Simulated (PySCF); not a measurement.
NMR parameters of cyclo-(F2GeCH2)2

cyclo-(F2GeCH2)2, C2H4F4Ge2, point group D2h.

Geometry:
```json
{"atom": "Ge1", "x (Å)": "-1.333", "y (Å)": "0.138", "z (Å)": "-0.064"}
{"atom": "F2", "x (Å)": "-2.218", "y (Å)": "1.337", "z (Å)": "-0.940"}
{"atom": "F3", "x (Å)": "-2.532", "y (Å)": "-0.836", "z (Å)": "0.709"}
{"atom": "C4", "x (Å)": "0.043", "y (Å)": "0.844", "z (Å)": "1.141"}
{"atom": "Ge5", "x (Å)": "1.352", "y (Å)": "-0.155", "z (Å)": "0.075"}
{"atom": "F6", "x (Å)": "2.239", "y (Å)": "-1.355", "z (Å)": "0.946"}
{"atom": "F7", "x (Å)": "2.551", "y (Å)": "0.823", "z (Å)": "-0.695"}
{"atom": "C8", "x (Å)": "-0.024", "y (Å)": "-0.858", "z (Å)": "-1.133"}
{"atom": "H9", "x (Å)": "-0.048", "y (Å)": "0.519", "z (Å)": "2.188"}
{"atom": "H10", "x (Å)": "0.166", "y (Å)": "1.936", "z (Å)": "1.104"}
{"atom": "H11", "x (Å)": "-0.146", "y (Å)": "-1.951", "z (Å)": "-1.103"}
{"atom": "H12", "x (Å)": "0.065", "y (Å)": "-0.525", "z (Å)": "-2.177"}
```

GIAO calculations in PySCF 2.14.0 with density-fitted response routines on the PBE0-D3(BJ)/def2-SVP structure: isolated species, non-relativistic, equivalent atoms averaged; basis pcSseg-1 (pcSseg-2 on Ge).

Q: Give the isotropic shieldings (ppm) with B3LYP, PBE, PBE0.

A: 
| atoms | environment | B3LYP | PBE | PBE0 |
| --- | --- | --- | --- | --- |
| Ge1/Ge5 | germanium bonded to 2 C, 2 F | 1229 | 1192 | 1265 |
| F2/F3/F6/F7 | fluorine bonded to Ge | 319.6 | 299.6 | 328.0 |
| C4/C8 | carbon bonded to 2 Ge, 2 H | 146.2 | 144.5 | 153.3 |
| H9/H10/H11/H12 | hydrogen on a carbon bonded to 2 Ge | 28.99 | 28.68 | 28.84 |
| HOMO–LUMO gap (eV) | – | 7.48 | 5.73 | 8.08 |

Q: And the chemical shifts, against references computed in the same way?

A: 
```tsv
atoms	nucleus, reference	B3LYP	PBE	PBE0
F2/F3/F6/F7	19F, CFCl3	-147.7	-154.8	-150.7
C4/C8	13C, TMS	33.1	35.5	31.1
H9/H10/H11/H12	1H, TMS	2.39	2.52	2.42
```

Q: Which part of the shielding of Ge1/Ge5 depends on the functional?

A: Diamagnetic: B3LYP 2761, PBE 2761, PBE0 2761 ppm; paramagnetic: B3LYP -1531, PBE -1569, PBE0 -1495 ppm. The diamagnetic part, set mainly by inner electrons, hardly moves; the paramagnetic part goes with low-lying magnetically allowed excitations and carries the spread.

Q: What couplings does PBE/pcJ-1 (pcSseg-1 on Ge) (spin–dipole term only in couplings to heteroatoms) give?

A: 1J(C4,H9) = 136.7, 2J(F2,F3) = -66.7, 2J(C4,C8) = 29.2, 2J(H9,H10) = -14.4, 3J(C4,H11) = 3.0 Hz (averaged over equivalent pairs; isotopes 13C, 1H, 19F).

Relativistic effects, spin–orbit coupling among them, are left out; they matter for Ge and for the light atoms bonded to it. Unscaled 19F shifts against computed CFCl3 carry errors that often reach 10 to 50 ppm.

Wall time of the runs with 12 atoms in the input: B3LYP/pcSseg-1 Ge:pcSseg-2 NMR shielding, 2.1 min; PBE/pcJ-1 Ge:pcSseg-1 indirect spin-spin coupling, 2.7 min; PBE/pcSseg-1 Ge:pcSseg-2 NMR shielding, 2.7 min; PBE0/pcSseg-1 Ge:pcSseg-2 NMR shielding, 2.8 min. They ran on one thread of Intel Xeon at 2.5 GHz. This isn't a like-for-like benchmark. The hosts were shared with other jobs.
